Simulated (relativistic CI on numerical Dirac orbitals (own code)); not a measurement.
Cubic crystal-field splitting of No3+ by operator equivalents

Problem. No3+ (5f13) sits in a cubic field with the Wybourne parameters B⁴₀ = -6820 and B⁶₀ = 1770 cm⁻¹. Find the levels of its ground J multiplet, neglecting the mixing with the other J.

Working.
1. One f hole has the ground level ²F7/2 with g_J = 8/7 and the Stevens factors β = −2/1155 and γ = 4/27027.
2. Stevens form: B₄ = β B⁴₀/8 = 1.4762 and B₆ = γ B⁶₀/16 = 0.01637 cm⁻¹, in H = B₄(O₄⁰ + 5O₄⁴) + B₆(O₆⁰ − 21O₆⁴).
3. For J = 7/2 the eigenvalues are E(Γ6) = 840B₄ − 25200B₆ = 827.4, E(Γ7) = −1080B₄ − 15120B₆ = -1841.8 and E(Γ8) = 120B₄ + 20160B₆ = 507.2 cm⁻¹.
4. Order and energies above the lowest: Γ7 0.0, Γ8 2349.1, Γ6 2669.3 cm⁻¹. A Γ7 ground doublet has the isotropic |g| = 3.429.

Check. Diagonalising spin-orbit coupling (free-ion gap 18170 cm⁻¹, from a Dirac-Coulomb-Breit calculation) and field together in all 14 states gives Γ7 0.0, Γ8 2533.0, Γ6 2856.3 cm⁻¹, with |g| = 3.512. The other multiplet starts at 19087 cm⁻¹; the differences from the hand values come from J mixing and grow with the ratio of the field to that gap.
